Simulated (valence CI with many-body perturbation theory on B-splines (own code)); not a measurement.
**E1 transitions of Pa8+**

Calculated by valence CI with perturbative core correlation (CI+MBPT): five valence electrons over a frozen Dirac-Fock core [Xe] 4f14 5d10, a basis of 7 s, 7 p, 7 d, 7 f, 4 g, 2 h functions for each j, with the one-electron correlation potential Σ1 (screened to all orders), the two-electron term Σ2, the three-electron term Σ3, Breit, model QED; selected single and double excitations, second order for the rest, scaled by the run's own slope (own B-spline code, finite nucleus).

No measured levels were compared; by estimate levels hold to about 250 cm⁻¹ or 0.2 % of their energy and the worst to 1 %, as in measured heavy ions of charge 2 to 7; those with d or f electrons hold less well. Among the levels kept, up to 1800 cm⁻¹ of a level comes from second order outside the variational space, and about a tenth of that is noise between levels of different J, which matters for small intervals.

Lines 1 to 50 of 521 in falling wavelength, among levels below 430170 cm⁻¹, chosen from the strongest by gf and those to the six lowest levels. Wavelengths and rates use the calculated energies, so an error of 400 cm⁻¹ moves a line at 1600 Å by 0.64 % and its rate by three times that or more. Electric multipoles are in the length gauge, E1 and E2 with the static RPA response of the core. Weak lines are less certain than strong ones. Lines between different terms over intervals too small for the method are left out, as are lines whose strength nearly cancels. Where a level lies close to another of its J and parity, the split of strength between their lines is uncertain. The highest levels of a list are the least certain.

Levels are named by their leading jj configuration (3d3/2^4 stands for four electrons in 3d with j = 3/2), which in mixed levels can hold well under half, so a name can repeat and another be missing. Letters in brackets count levels of one name in rising energy.

```csv
λ vac (Å),Upper,Lower,A (s⁻¹),S (a.u.) with core polarisation,S without
1600,(6s^2 6p1/2^2 7p1/2) J=1/2,(6s^2 6p1/2^2 7s) J=1/2,5.63e+08,2.28e+00,2.45e+00
1553,(5f7/2^2 6s^2 6p3/2) J=1/2,(6s^2 6p1/2^2 7s) J=1/2,1.94e+08,7.18e-01,7.75e-01
1075,(6s^2 6p1/2^2 7p3/2) J=3/2,(5f5/2 6s 6p1/2^2 6p3/2) J=1/2,1.57e+08,3.86e-01,4.10e-01
1019,(6s^2 6p1/2^2 7p3/2) J=3/2,(6s^2 6p1/2^2 7s) J=1/2,2.69e+09,5.63e+00,6.00e+00
907.3,(5f5/2 6s^2 6p1/2 6d5/2) J=9/2,(5f5/2 5f7/2 6s^2 6p1/2) J=11/2 [b],8.65e+07,3.19e-01,3.74e-01
878.4,(5f7/2 6s 6p1/2 6p3/2^2) J=11/2 [a],(5f7/2^2 6s^2 6p1/2) J=11/2,8.66e+07,3.48e-01,4.33e-01
863.9,(5f5/2 6s 6p1/2 6p3/2^2) J=5/2 [a],(5f5/2^2 6s^2 6p1/2) J=5/2,2.20e+08,4.20e-01,4.86e-01
854.2,(5f5/2 6s^2 6p1/2 6d3/2) J=5/2 [a],(5f5/2^2 6s^2 6p1/2) J=5/2,1.98e+08,3.65e-01,4.21e-01
843.6,(5f7/2 6s 6p1/2 6p3/2^2) J=11/2 [c],(5f5/2 5f7/2 6s^2 6p1/2) J=13/2 [b],3.50e+08,1.24e+00,1.45e+00
829.9,(5f7/2 6s^2 6p1/2 6d3/2) J=9/2 [a],(5f5/2 5f7/2 6s^2 6p1/2) J=9/2 [a],1.52e+08,4.30e-01,4.84e-01
826.7,(5f7/2 6s^2 6p1/2 6d3/2) J=9/2 [b],(5f5/2 5f7/2 6s^2 6p1/2) J=11/2 [b],1.66e+08,4.62e-01,5.50e-01
824.5,(5f7/2 6s^2 6p1/2 6d3/2) J=7/2 [a],(5f5/2 5f7/2 6s^2 6p1/2) J=9/2 [a],3.54e+08,7.84e-01,9.10e-01
823.7,(5f5/2 6s^2 6p1/2 6d3/2) J=9/2,(5f5/2^2 6s^2 6p1/2) J=9/2,2.79e+08,7.68e-01,8.77e-01
822.1,(5f7/2 6s^2 6p1/2 6d3/2) J=7/2 [a],(5f5/2 5f7/2 6s^2 6p1/2) J=7/2 [a],1.60e+08,3.52e-01,4.05e-01
820.2,(5f7/2 6s^2 6p1/2 6d3/2) J=9/2 [a],(5f5/2 5f7/2 6s^2 6p1/2) J=11/2 [a],3.89e+08,1.06e+00,1.20e+00
814.3,(5f7/2 6s^2 6p1/2 6d3/2) J=5/2 [b],(5f5/2 5f7/2 6s^2 6p1/2) J=3/2 [c],2.80e+08,4.48e-01,5.35e-01
811.3,(5f5/2 5f7/2 6s 6p1/2^2) J=11/2,(5f5/2 5f7/2 6s^2 6p1/2) J=13/2 [b],3.65e+08,1.15e+00,1.29e+00
809.9,(5f7/2 6s 6p1/2 6p3/2^2) J=11/2 [b],(5f5/2 5f7/2 6s^2 6p1/2) J=13/2 [a],7.29e+08,2.29e+00,2.63e+00
806.9,(5f7/2 6s^2 6p1/2 6d5/2) J=9/2 [a],(5f7/2^2 6s^2 6p1/2) J=9/2,2.92e+08,7.57e-01,8.69e-01
806.6,(5f7/2 6s^2 6p1/2 6d3/2) J=5/2 [a],(5f5/2 5f7/2 6s^2 6p1/2) J=7/2 [a],2.63e+08,4.09e-01,4.64e-01
797.6,(5f7/2 6s 6p1/2 6p3/2^2) J=5/2 [a],(5f5/2^2 6s^2 6p1/2) J=7/2,2.72e+08,4.09e-01,4.99e-01
797.3,(5f5/2 6s^2 6p1/2 6d3/2) J=7/2 [a],(5f5/2^2 6s^2 6p1/2) J=9/2,9.81e+08,1.96e+00,2.18e+00
796.9,(5f7/2 6s^2 6p1/2 6d3/2) J=11/2,(5f5/2 5f7/2 6s^2 6p1/2) J=11/2 [a],2.28e+08,6.83e-01,7.93e-01
796.8,(5f5/2 6s 6p1/2 6p3/2^2) J=9/2 [c],(5f5/2 5f7/2 6s^2 6p1/2) J=11/2 [b],3.00e+08,7.50e-01,8.67e-01
796.1,(6s^2 6p1/2^2 6d3/2) J=3/2,(5f5/2 6s^2 6p1/2^2) J=5/2,9.05e+08,9.02e-01,1.10e+00
795.9,(5f5/2 6s^2 6p1/2 6d5/2) J=5/2 [a],(5f5/2 5f7/2 6s^2 6p1/2) J=7/2 [c],2.18e+08,3.26e-01,3.70e-01
795.2,(5f5/2 6s 6p1/2 6p3/2^2) J=7/2 [b],(5f5/2 5f7/2 6s^2 6p1/2) J=9/2 [a],2.05e+08,4.07e-01,4.57e-01
790.4,(5f7/2 6s 6p1/2 6p3/2^2) J=7/2 [b],(5f7/2^2 6s^2 6p1/2) J=9/2,2.25e+08,4.39e-01,5.01e-01
788.6,(5f7/2 6s 6p1/2 6p3/2^2) J=9/2,(5f5/2 5f7/2 6s^2 6p1/2) J=11/2 [a],3.52e+08,8.53e-01,9.46e-01
786.3,(5f7/2 6s 6p1/2 6p3/2^2) J=13/2,(5f5/2 5f7/2 6s^2 6p1/2) J=13/2 [a],1.63e+08,5.48e-01,6.56e-01
780.5,(5f5/2 6s^2 6p1/2 6d5/2) J=11/2,(5f5/2 5f7/2 6s^2 6p1/2) J=13/2 [b],1.28e+08,3.61e-01,4.06e-01
775.3,(6s 6p1/2^2 6p3/2^2) J=5/2,(5f7/2 6s^2 6p1/2^2) J=7/2,5.65e+08,7.80e-01,9.18e-01
768.0,(6s^2 6p1/2 6p3/2 6d3/2) J=1/2 [a],(5f5/2 6s^2 6p1/2 6p3/2) J=3/2 [a],7.81e+08,3.49e-01,3.93e-01
768.0,(5f7/2 6s^2 6p1/2 6d5/2) J=9/2 [b],(5f5/2 5f7/2 6s^2 6p1/2) J=11/2 [b],1.84e+08,4.12e-01,4.72e-01
764.9,(6s^2 6p1/2 6p3/2 6d5/2) J=3/2 [a],(5f7/2 6s^2 6p1/2 6p3/2) J=5/2 [a],7.13e+08,6.30e-01,7.48e-01
762.5,(5f5/2 5f7/2 6s 6p1/2^2) J=7/2 [a],(5f7/2^2 6s^2 6p1/2) J=9/2,3.32e+08,5.82e-01,6.81e-01
761.5,(5f5/2 6s 6p1/2^2 6p3/2) J=9/2,(5f7/2 6s^2 6p1/2 6p3/2) J=11/2,1.83e+08,3.99e-01,4.17e-01
758.8,(6s^2 6p1/2 6p3/2 6d3/2) J=7/2,(5f5/2 6s^2 6p1/2 6p3/2) J=9/2,5.67e+08,9.78e-01,1.08e+00
755.9,(5f7/2 6s^2 6p1/2 6d3/2) J=7/2 [b],(5f7/2^2 6s^2 6p1/2) J=7/2,1.87e+08,3.19e-01,3.66e-01
755.9,(5f5/2 6s 6p1/2^2 6p3/2) J=5/2 [a],(5f7/2 6s^2 6p1/2 6p3/2) J=7/2 [b],4.17e+08,5.34e-01,6.44e-01
752.9,(5f7/2 6s 6p1/2 6p3/2^2) J=7/2 [b],(5f5/2 5f7/2 6s^2 6p1/2) J=9/2 [b],2.24e+08,3.78e-01,4.23e-01
751.7,(5f5/2^2 6s 6p1/2^2) J=7/2,(5f5/2 5f7/2 6s^2 6p1/2) J=9/2 [a],1.70e+08,2.85e-01,3.30e-01
749.6,(6s^2 6p1/2 6p3/2 6d3/2) J=3/2 [a],(5f5/2 6s^2 6p1/2 6p3/2) J=5/2 [a],7.42e+08,6.17e-01,7.01e-01
749.5,(6s^2 6p1/2 6p3/2 6d3/2) J=5/2 [a],(5f5/2 6s^2 6p1/2 6p3/2) J=7/2 [a],6.88e+08,8.58e-01,9.42e-01
748.5,(5f5/2 5f7/2 6s 6p1/2^2) J=9/2 [b],(5f5/2 5f7/2 6s^2 6p1/2) J=11/2 [b],6.34e+08,1.31e+00,1.53e+00
748.3,(5f5/2 5f7/2 6s 6p1/2^2) J=11/2,(5f5/2 5f7/2 6s^2 6p1/2) J=9/2 [b],1.26e+08,3.12e-01,4.47e-01
748.1,(5f5/2 6s 6p1/2 6p3/2^2) J=7/2 [b],(5f7/2 6s^2 6p3/2^2) J=9/2,1.73e+08,2.85e-01,3.17e-01
745.6,(5f7/2 6s^2 6p1/2 6d3/2) J=9/2 [b],(5f5/2 5f7/2 6s^2 6p1/2) J=9/2 [b],1.87e+08,3.82e-01,4.50e-01
743.1,(6s 6p1/2^2 6p3/2^2) J=5/2,(5f5/2 6s^2 6p1/2^2) J=5/2,1.38e+08,1.68e-01,2.46e-01
743.0,(5f7/2 6s^2 6p1/2 6d3/2) J=5/2 [b],(5f5/2 5f7/2 6s^2 6p1/2) J=7/2 [c],2.69e+08,3.27e-01,3.77e-01
```

Time and hardware: the run behind this took 20 min (wall time) on one thread of Intel Xeon 6975P-C (Granite Rapids). The host was shared with other jobs.
